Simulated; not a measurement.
Program: an electronic-structure code.

Input file:

```yaml
crystal:
  lattice:
    - [7.67918, 0.0, 0.0]
    - [0.0, 7.67918, 0.0]
    - [0.0, 0.0, 18.554362]
  atoms:
    - { symbol: H, position: [0.409392, 0.0, 0.0538957] }
    - { symbol: H, position: [0.090608, 0.0, 0.0538957] }
    - { symbol: H, position: [0.909392, 0.0, 0.0538957] }
    - { symbol: H, position: [0.590608, 0.0, 0.0538957] }
    - { symbol: H, position: [0.409392, 0.5, 0.0538957] }
    - { symbol: H, position: [0.090608, 0.5, 0.0538957] }
    - { symbol: H, position: [0.909392, 0.5, 0.0538957] }
    - { symbol: H, position: [0.590608, 0.5, 0.0538957] }
    - { symbol: Si, position: [0.25, 0.0, 0.1005424] }
    - { symbol: Si, position: [0.75, 0.0, 0.1005424] }
    - { symbol: Si, position: [0.25, 0.5, 0.1005424] }
    - { symbol: Si, position: [0.75, 0.5, 0.1005424] }
    - { symbol: Si, position: [0.25019702, 0.24981486, 0.17003036] }
    - { symbol: Si, position: [0.74997653, 0.25005065, 0.1700218] }
    - { symbol: Si, position: [0.25010745, 0.7499731, 0.17603155] }
    - { symbol: Si, position: [0.74997808, 0.75012487, 0.17584684] }
    - { symbol: Si, position: [0.00055438, 0.25039174, 0.24017269] }
    - { symbol: Si, position: [0.49964041, 0.25031495, 0.2403794] }
    - { symbol: Si, position: [-0.00024453, 0.74961974, 0.25119882] }
    - { symbol: Si, position: [0.50036047, 0.74961696, 0.25134932] }
    - { symbol: Si, position: [-0.00048382, 0.01123766, 0.31882536] }
    - { symbol: Si, position: [0.50073407, 0.01117691, 0.31912734] }
    - { symbol: Si, position: [-0.00065481, 0.48813629, 0.31908602] }
    - { symbol: Si, position: [0.50067739, 0.48812472, 0.31932441] }
    - { symbol: Si, position: [0.24989389, 0.09619152, 0.38103563], spin: 0.22 }
    - { symbol: Si, position: [0.75040301, 0.09285657, 0.38434599] }
    - { symbol: Si, position: [0.24977944, 0.40870478, 0.38385815] }
    - { symbol: Si, position: [0.7502429, 0.40698628, 0.38450177] }
    - { symbol: H, position: [0.75145701, 0.0231122, 0.45990362] }
    - { symbol: H, position: [0.24894295, 0.47649491, 0.45974091] }
    - { symbol: H, position: [0.75088906, 0.475922, 0.46023487] }
    - { symbol: "N", position: [0.47795657, 0.24085331, 0.55780152] }
    - { symbol: F, position: [0.3138117, 0.20460227, 0.5867949] }
    - { symbol: F, position: [0.58462196, 0.1272754, 0.59690685] }
    - { symbol: F, position: [0.51683429, 0.40126892, 0.589738] }
magnetization:
  spin_polarized: true
basis:
  ecutwfc: 420.0
kpoints:
  mp_grid: { grid: [2, 2, 1] }
hamiltonian:
  xc: pbe
  dispersion: d3bj
  pseudopotentials: { kind: paw, paw: { folder: soft_1 } }
scf:
  occupations: { method: fermi_dirac, width: 0.05 }
  lower_state_search: "off"
  max_iter: 5
neb:
  images: 5
  f_tol: 0.05
  initial_path: idpp
  max_iterations: 8
  optimiser: lbfgs
  constraints: [{ sites: [0, 1, 2, 3, 4, 5, 6, 7, 8, 9, 10, 11] }]
  final_atoms:
    - { symbol: H, position: [0.40939201, 0.0, 0.05389568] }
    - { symbol: H, position: [0.09060797, 0.0, 0.05389568] }
    - { symbol: H, position: [0.90939198, 0.0, 0.05389568] }
    - { symbol: H, position: [0.59060795, 0.0, 0.05389568] }
    - { symbol: H, position: [0.40939201, 0.49999998, 0.05389568] }
    - { symbol: H, position: [0.09060797, 0.49999998, 0.05389568] }
    - { symbol: H, position: [0.90939198, 0.49999998, 0.05389568] }
    - { symbol: H, position: [0.59060795, 0.49999998, 0.05389568] }
    - { symbol: Si, position: [0.24999999, 0.0, 0.1005424] }
    - { symbol: Si, position: [0.74999997, 0.0, 0.1005424] }
    - { symbol: Si, position: [0.24999999, 0.49999998, 0.1005424] }
    - { symbol: Si, position: [0.74999997, 0.49999998, 0.1005424] }
    - { symbol: Si, position: [0.24992481, 0.24982787, 0.17001519] }
    - { symbol: Si, position: [0.7500282, 0.25004824, 0.17000576] }
    - { symbol: Si, position: [0.24994546, 0.74998377, 0.17601403] }
    - { symbol: Si, position: [0.75009481, 0.75015326, 0.17583057] }
    - { symbol: Si, position: [0.00043587, 0.25043444, 0.24028467] }
    - { symbol: Si, position: [0.49952873, 0.25044394, 0.2401974] }
    - { symbol: Si, position: [-0.00027031, 0.74968889, 0.25130633] }
    - { symbol: Si, position: [0.50032521, 0.74969561, 0.25117401] }
    - { symbol: Si, position: [-0.00048992, 0.01133156, 0.31900356] }
    - { symbol: Si, position: [0.5005985, 0.01126082, 0.31884181] }
    - { symbol: Si, position: [-0.00053631, 0.48817195, 0.31923577] }
    - { symbol: Si, position: [0.50074143, 0.48824664, 0.31907085] }
    - { symbol: Si, position: [0.25023172, 0.09640486, 0.38100062] }
    - { symbol: Si, position: [0.74985771, 0.09286214, 0.38424177] }
    - { symbol: Si, position: [0.25032295, 0.40890144, 0.38383954] }
    - { symbol: Si, position: [0.74990764, 0.40705227, 0.3844076] }
    - { symbol: H, position: [0.74922973, 0.02277546, 0.45976964] }
    - { symbol: H, position: [0.25095373, 0.47664446, 0.45969616] }
    - { symbol: H, position: [0.7492384, 0.47633987, 0.46009661] }
    - { symbol: "N", position: [0.99395053, 0.24768197, 0.55712201] }
    - { symbol: F, position: [0.83688951, 0.22883044, 0.59449321] }
    - { symbol: F, position: [1.08831578, 0.10357944, 0.58158026] }
    - { symbol: F, position: [1.07300684, 0.38402247, 0.5949045] }
  order_check: true
```

Run as:

```bash
$ dft run input.yaml --threads 4 --pin off --max-ram 10240MiB --backend cpu --events-out ev --progress --plain --runs-dir out
```

Problem. What does the program answer?

Solution. The run did not converge.

```
[...]
Error: did not converge after 5 iterations: dr2 = 9.83e-2 (threshold 1.00e-7), under the density mixer `msr1`, which `scf.mixing.algorithm: auto` chose by the deck's other keys (type `scf.mixing.algorithm: msr1` to keep it); raise `scf.max_iter`, which need not help a stalled SCF, or adjust the mixing (`scf.mixing`) or, under a smearing, its width (`scf.occupations.width`, in either direction: another width is another result); this run sums exchange and correlation on more points than the dense …
```

Run time: the PBE-D3(BJ) path search behind this (35 atoms in its input) lasted 12 s of wall time on 4 threads of Arm Neoverse V1, with a peak memory of 2.4 GiB. The host was shared, and the program was a development build.
